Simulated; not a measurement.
C$_{2}$H$_{6}$F$_{2}$OSi (`C[SiH](F)OCF`), 12 atoms. Total charge 0; spin multiplicity 1. All runs use 4 threads of an Arm Neoverse V2 on a shared host. Correlated methods freeze the cores.

**Question.** How many basis functions does each run have, and how long does it take? RKS B2PLYP (frozen core)/def2-TZVPP energy; RKS ωB97X-V/def2-TZVPP energy; RKS PBE0-D4/def2-TZVP frequencies; RKS ωB97M-V/def2-QZVPP energy; RKS PBE0-D4/def2-TZVP relaxation (13 steps); RKS PBE0-D4/def2-SVP energy; RHF-CCSD(T)/def2-TZVPP energy; RHF-MP2/def2-QZVPP energy; RKS ωB97M-V/def2-SVP energy; RKS B97M-V/def2-TZVPP energy; RKS PBE0-D4/def2-QZVPP energy; direct RPA on PBE orbitals/def2-TZVPP energy. (Estimate.)

**Answer.** The program gave: Other jobs shared the machine, so times are rough.

```csv
level,job,functions,wall time,peak host memory (GiB)
RKS PBE0-D4/def2-SVP,energy,118,1 s,0.28
RKS ωB97M-V/def2-SVP,energy,118,4 s,0.39
RKS B2PLYP (frozen core)/def2-TZVPP,energy,281,5.5 s,0.81
direct RPA on PBE orbitals/def2-TZVPP,energy,281,5.5 s,0.74
RKS ωB97X-V/def2-TZVPP,energy,281,7.5 s,0.93
RKS PBE0-D4/def2-QZVPP,energy,535,8 s,2.1
RKS B97M-V/def2-TZVPP,energy,281,9.5 s,0.49
RKS ωB97M-V/def2-QZVPP,energy,535,19 s,2.5
RHF-MP2/def2-QZVPP,energy,535,23 s,3.8
RKS PBE0-D4/def2-TZVP,relaxation (13 steps),228,44 s,0.65
RKS PBE0-D4/def2-TZVP,frequencies,228,2.9 min,0.65
RHF-CCSD(T)/def2-TZVPP,energy,281,4.9 min,8.7
```
